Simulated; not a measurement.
The numbers below are computed, except where a source is named.
Ionisation of neutral polonium, [Hg] 6p4, to Po+, [Hg] 6p3, under several functionals. Scalar-relativistic Kohn-Sham, spin-polarised, spherical densities, point nucleus; open shells are filled with parallel spins first (spin-orbit coupling, left out, can overturn this in heavy ions); a radial shooting solver on a logarithmic mesh with Libxc functionals.

[
 {"functional": "XLYP", "E(Po) (hartree)": "-22194.9817", "Exc (hartree)": "-405.0293", "IE (eV)": "8.365", "-e(HOMO) (eV)": "4.959", "<r> HOMO (bohr)": "2.885", "IE error (eV)": "-0.053"},
 {"functional": "BP86", "E(Po) (hartree)": "-22195.1566", "Exc (hartree)": "-405.2268", "IE (eV)": "8.413", "-e(HOMO) (eV)": "5.098", "<r> HOMO (bohr)": "2.846", "IE error (eV)": "-0.005"},
 {"functional": "LDA (Slater exchange, Perdew-Wang correlation)", "E(Po) (hartree)": "-22181.0212", "Exc (hartree)": "-391.1647", "IE (eV)": "8.619", "-e(HOMO) (eV)": "5.250", "<r> HOMO (bohr)": "2.844", "IE error (eV)": "+0.201"},
 {"functional": "B86b exchange with PBE correlation", "E(Po) (hartree)": "-22194.2343", "Exc (hartree)": "-404.3116", "IE (eV)": "8.242", "-e(HOMO) (eV)": "4.945", "<r> HOMO (bohr)": "2.851", "IE error (eV)": "-0.176"},
 {"functional": "RPBE", "E(Po) (hartree)": "-22193.3412", "Exc (hartree)": "-403.4283", "IE (eV)": "8.083", "-e(HOMO) (eV)": "4.806", "<r> HOMO (bohr)": "2.873", "IE error (eV)": "-0.335"},
 {"functional": "exchange-only PBE", "E(Po) (hartree)": "-22187.5990", "Exc (hartree)": "-397.6120", "IE (eV)": "7.203", "-e(HOMO) (eV)": "3.998", "<r> HOMO (bohr)": "2.949", "IE error (eV)": "-1.215"},
 {"functional": "PBE", "E(Po) (hartree)": "-22192.7371", "Exc (hartree)": "-402.8189", "IE (eV)": "8.217", "-e(HOMO) (eV)": "4.919", "<r> HOMO (bohr)": "2.856", "IE error (eV)": "-0.201"}
]

NIST Atomic Spectra Database: 8.418 eV (measured). Closest: BP86. The Delta-SCF values span 1.42 eV, the total energies 14.14 hartree. The highest occupied level is 6p. Open shells are spherical and high-spin; term and fine-structure splittings are not resolved. Spin-orbit splitting is averaged out at the scalar-relativistic level.

Timing: 14 timed runs behind this took 0.3 to 0.33 s of wall time each (median 0.32 s), on one thread (processor not recorded).
